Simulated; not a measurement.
The same atomization along the group B, Al, Ga.

Calculated with an electronic-structure code (gas phase, PBE0-D4/def2-TZVP geometries, no zero-point term in ΔE). CCSD(T)/CBS is the MP2 limit (def2-TZVPP, def2-QZVPP) plus CCSD(T) − MP2 in def2-TZVPP, frozen cores. This one scheme is used for every species, atoms too. For atomizations the MP2-based limit and the directly extrapolated one differ by several kJ/mol either way, and by 10 to 25 for some Ge, Se and Sn compounds, so smaller differences from it don't rank the levels. Functionals use def2-TZVPP. Open shells (•) are unrestricted, without spin–orbit coupling. Spin–orbit coupling would lower the free atoms: a little for Al, B, C, Si; clearly for Ga. For Ga outer-core shells are correlated without core-valence functions, so the limit isn't a true one: a few kJ/mol of doubt a bond, and 10 to 20 or more in all where bonds break to atoms. Scalar relativity is left out up to krypton.

```json
{"reaction": "`B1C[SiH2]C1` → 2 C• + B• + 7 H• + Si•", "LDA (SPW92) (kcal/mol)": "1093.3", "ωB97M-V (kcal/mol)": "976.2", "CCSD(T)/CBS(def2) (kcal/mol)": "968.8"}
{"reaction": "`[CH2]1[AlH][CH2][SiH2]1` → 2 C• + Al• + 7 H• + Si•", "LDA (SPW92) (kcal/mol)": "1008.4", "ωB97M-V (kcal/mol)": "905.7", "CCSD(T)/CBS(def2) (kcal/mol)": "902.7"}
{"reaction": "`[CH2]1[SiH2][CH2][GaH]1` → 2 C• + Ga• + 7 H• + Si•", "LDA (SPW92) (kcal/mol)": "991.4", "ωB97M-V (kcal/mol)": "881.7", "CCSD(T)/CBS(def2) (kcal/mol)": "883.3"}
```

Largest T1 diagnostic: 0.018, for Al•.

Wall times of runs on species here (11 atoms): PBE0-D4/def2-TZVPP single point (3 runs), 2.8 to 6 s each; wB97M-V/def2-TZVPP single point (3 runs), 9.5 to 24 s each; PBE0-D4/def2-TZVP relaxation (3 runs), 17 to 51 s each; CCSD(T)/def2-TZVPP single point (3 runs), 77 s to 9.8 min each. They ran on 2 to 4 threads of Arm Neoverse V1 or Intel Xeon at 2.8 GHz (where recorded). Some hosts were shared, and the program was a development build.
